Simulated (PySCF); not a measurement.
**How methods differ on the excitation energy of Rn**

Rn [Rn] (1S) → Rn [Xe] 4f14 5d10 6s2 6p5 7s1, s spin flipped, as a difference of total energies. All numbers are calculated (PySCF 2.14, scalar relativity through the core potential, in aug-cc-pVTZ-PP with one added diffuse shell each of d, f type with ECP60MDF (6s5p5d3f, 67 functions)). Correlated levels: valence: 5s2 5p6 5d10 frozen. The calculations carry no spin-orbit coupling.

```csv
method,excitation energy (eV)
UHF,7.640
LDA,7.961
PBE,7.830
PBE0,7.983
r2SCAN,7.999
MN15,7.808
M06-L,8.014
CAM-B3LYP,8.009
wB97X-V,8.176
MP2 (valence),7.979
SCS-MP2 (valence),7.979
```

Problem. How much does correlation contribute at MP2 (valence)?

Solution. 7.979 − (7.640) = 0.339 eV, measured against UHF.

The upper determinant mixes two multiplicities, so it lies between the two terms.

The promoted electron is Rydberg-like, and one or two diffuse shells describe it only roughly, which tends to raise the upper state.
